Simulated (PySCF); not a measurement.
Several orderings of computed values.

Species are written as SMILES; each is one conformer at its optimised geometry, gas phase, non-relativistic unless stated; the electronic structure was computed with PySCF and density fitting.

The conformers computed, where there is a choice (atom-mapped SMILES and torsion angles):
- `[F:1][C:2]([F:3])=[C:4]([F:5])[C:6]([F:7])=[C:8]([F:9])[F:10]`: C2–C4–C6–F7 0°
- `[CH2:1]=[CH:2][c:3]1[cH:4][p:5][cH:6][cH:7][n:8]1`: C1–C2–C3–C4 180°
- `[CH3:1][Si@@:2]([OH:3])([SH:4])[CH:5]=[O:6]`: C1–Si2–C5–O6 -38°, H–O3–Si2–C1 76°, H–S4–Si2–C1 62°
- `[CH2:1]=[CH:2][SiH2:3][S:4][CH3:5]`: C1–C2–Si3–S4 109°, C2–Si3–S4–C5 -59°
- `[CH:1]1=[CH:2][P:3]1[n:4]1[cH:5][cH:6][cH:7][cH:8]1`: C2–P3–N4–C5 160°
- `[CH2:1]=[CH:2][SiH2:3][CH:4]([SiH3:5])[SiH3:6]`: C1–C2–Si3–C4 109°, C2–Si3–C4–Si5 175°
- `[CH3:1][N:2]([SiH2:3][F:4])[CH:5]1[CH2:6][CH2:7]1`: C1–N2–Si3–F4 -27°, C1–N2–C5–C6 -156°
- `[CH3:1][C@@H:2]1[CH2:3][Si@@H:4]([CH2:5][F:6])[NH:7]1`: C3–Si4–C5–F6 -176°
- `[CH2:1]=[CH:2][CH2:3][SiH:4]([SiH3:5])[SiH3:6]`: C1–C2–C3–Si4 101°, C2–C3–Si4–Si5 175°
- `[CH2:1]=[C:2]([CH3:3])[Si@@H:4]([F:5])[NH:6][CH3:7]`: C1–C2–Si4–F5 132°, C2–Si4–N6–C7 57°
- `[CH3:1]/[CH:2]=[CH:3]/[P:4]1[CH2:5][CH:6]([F:7])[CH2:8]1`: C2–C3–P4–C5 133°
- `[SiH3:1][CH2:2][C@H:3]1[CH2:4][SiH2:5][SiH2:6]1`: Si1–C2–C3–C4 174°

The conformers of `CC1=C(F)CP(C)C1` aren't listed.

Question: Rank by static isotropic polarisability, lowest first (CAM-B3LYP/def2-SVPD at GFN2-xTB geometries).
A. `C[Si@@](O)(S)C=O`
B. `C=C[SiH2]SC`
C. `FC(F)=C(F)C(F)=C(F)F`
D. `C=CC1=NC=CP=C1`
E. `CC1=C(F)CP(C)C1`

Answer: C (58.3 au), A (77.1 au), B (84.7 au), E (93.2 au), D (102.9 au).

Question: By how much do the two ends of that ranking differ?

Answer: By 44.6 au, between `C=Cc1cpccn1` and `FC(F)=C(F)C(F)=C(F)F`.

Question: Rank by lowest triplet excitation (Tamm–Dancoff), lowest first (TDA CAM-B3LYP/def2-SVPD at GFN2-xTB geometries).
A. `c1(C=C)cpccn1`
B. `FC(F)=C(F)C(F)=C(F)F`
C. `C1C(=C(C)CP1C)F`
D. `C[Si@@](O)(S)C=O`
E. `C1=CN(P2C=C2)C=C1`

Answer: D (2.49 eV), A (3.09 eV), B (3.19 eV), E (4.19 eV), C (4.39 eV).

Question: Rank by dipole moment, lowest first (CAM-B3LYP/def2-SVPD at GFN2-xTB geometries).
A. `C1C(C1)N(C)[SiH2]F`
B. `C[C@@H]1C[Si@@H](CF)N1`
C. `FC(=C(F)C(=C(F)F)F)F`
D. `C=C[SiH2]C([SiH3])[SiH3]`
E. `C=CC1=NC=CP=C1`
F. `S[Si@@](C=O)(C)O`

Answer: C (0.00 D), E (0.41 D), D (0.93 D), B (2.02 D), A (2.28 D), F (2.74 D).

Question: Rank by HOMO energy, lowest first (CAM-B3LYP/def2-SVPD at GFN2-xTB geometries).
A. `FC(F)=C(F)C(F)=C(F)F`
B. `C=CC[SiH]([SiH3])[SiH3]`
C. `C=C[SiH2]SC`
D. `C[C@@H]1C[Si@@H](CF)N1`
E. `CN([SiH2]F)C1CC1`
F. `C(=C)c1cpccn1`
G. `C=C[SiH2]C([SiH3])[SiH3]`

Answer: G (-9.24 eV), A (-8.59 eV), B (-8.43 eV), F (-8.32 eV), D (-8.14 eV), C (-8.01 eV), E (-7.81 eV).

Question: Give the two extremes of that set in hartree.

Answer: `C=C[SiH2]C([SiH3])[SiH3]`: -0.340 Eh; `CN([SiH2]F)C1CC1`: -0.287 Eh.

Question: Rank by smallest rotational constant, lowest first (GFN2-xTB).
A. `C[Si@@](O)(S)C=O`
B. `[SiH3]C[C@H]1C[SiH2][SiH2]1`
C. `C/C=C/P1CC(F)C1`
D. `C=C(C)[Si@@H](F)NC`

Answer: B (0.794 GHz), C (0.846 GHz), D (1.324 GHz), A (1.504 GHz).

Question: By how much do the two ends of that ranking differ?

Answer: By 0.710 GHz, between `C[Si@@](O)(S)C=O` and `[SiH3]C[C@H]1C[SiH2][SiH2]1`.

Question: Rank by HOMO–LUMO gap, lowest first (CAM-B3LYP/def2-SVPD at GFN2-xTB geometries).
A. `C=C[SiH2]C([SiH3])[SiH3]`
B. `[C@@H]1(C)C[Si@@H](CF)N1`
C. `C=C(C)[Si@@H](F)NC`
D. `C=CC[SiH]([SiH3])[SiH3]`

Answer: D (8.96 eV), C (9.13 eV), B (9.25 eV), A (9.83 eV).

Question: Give the two extremes of that set in kcal/mol.

Answer: `C=CC[SiH]([SiH3])[SiH3]`: 207 kcal/mol; `C=C[SiH2]C([SiH3])[SiH3]`: 227 kcal/mol.

Wall times: TDDFT CAM-B3LYP/def2-SVPD (11 runs, 10 to 18 atoms), 34 s to 2.3 min each; TDDFT B3LYP/def2-SVPD (2 runs, 18 atoms), 43 s to 2.3 min each. They ran on one thread of various Arm Neoverse and Intel Xeon processors (where recorded). This isn't a like-for-like benchmark. Some hosts were shared with other jobs.
